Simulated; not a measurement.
Values are calculated unless marked as measured or tabulated.
Species: In XI. Configuration: [Ar] 3d10 4s1 4p6 4d4 (not the ground configuration). Level of theory: scalar-relativistic Kohn-Sham, r2SCAN, spin-polarised, spherical densities, finite nucleus; open shells are filled with parallel spins first (spin-orbit coupling, left out, can overturn this in heavy ions); meta-GGA in the generalised Kohn-Sham scheme; Fermi nuclear charge, rms radius 4.6156 fm (a radial shooting solver on a logarithmic mesh with Libxc functionals).

Radial electron density D(r) = 4 pi r^2 rho(r):

r (bohr)  D(r) (e/bohr)  spin D(r)
0.003205          10.29     0.0212
0.003642          12.52     0.0257
0.00414           15.14     0.0309
0.004705          18.19     0.0369
0.005348          21.69     0.0437
0.006029          25.39     0.0506
0.006853          29.75     0.0585
0.007788          34.48     0.0666
0.008852          39.48     0.0746
0.01006           44.59     0.0819
0.01143           49.58     0.0876
0.013             54.19     0.0909
0.01477           58.12     0.0908
0.01679           61.05     0.0865
0.01893           62.66     0.0780
0.02151           63.05     0.0644
0.02445           62.09     0.0471
0.02779           60.10     0.0286
0.03158           57.62     0.0131
0.0359            55.46    0.00658
0.0408            54.52     0.0160
0.04637           55.57     0.0481
0.0527            59.00      0.108
0.05942           64.12      0.190
0.06753           70.63      0.299
0.07676           76.55      0.423
0.08724           79.98      0.549
0.09915           79.51      0.675
0.1127            74.89      0.808
0.1281            67.47      0.975
0.1456            59.86       1.20
0.1654            55.00       1.50
0.1865            54.55       1.81
0.212             58.09       2.05
0.241             62.98       2.04
0.2739            65.25       1.68
0.3113            61.91       1.00
0.3538            52.69      0.284
0.4021            40.19    -0.0519
0.457             28.41      0.396
0.5194            20.60       1.76
0.5856            17.61       3.61
0.6656            17.52       5.62
0.7564            17.88       6.91
0.8597            16.65       7.03
0.9771            13.45       6.05
1.111             9.250       4.43
1.262             5.364       2.76
1.435             2.595       1.44
1.63              1.035      0.630
1.838            0.3624      0.240
2.089           0.09512     0.0692
2.375           0.01947     0.0154
2.699          0.003013    0.00256
3.068         0.0003397   0.000305

D(r) has 4 maxima, at r = 0.0208, 0.0915, 0.272, 0.744 bohr, and minima at 0.0408, 0.178, 0.624 bohr, inside which lie 1.99, 11.14, 29.29 electrons.

The calculation behind this took 0.14 s of wall time on one thread (processor not recorded).
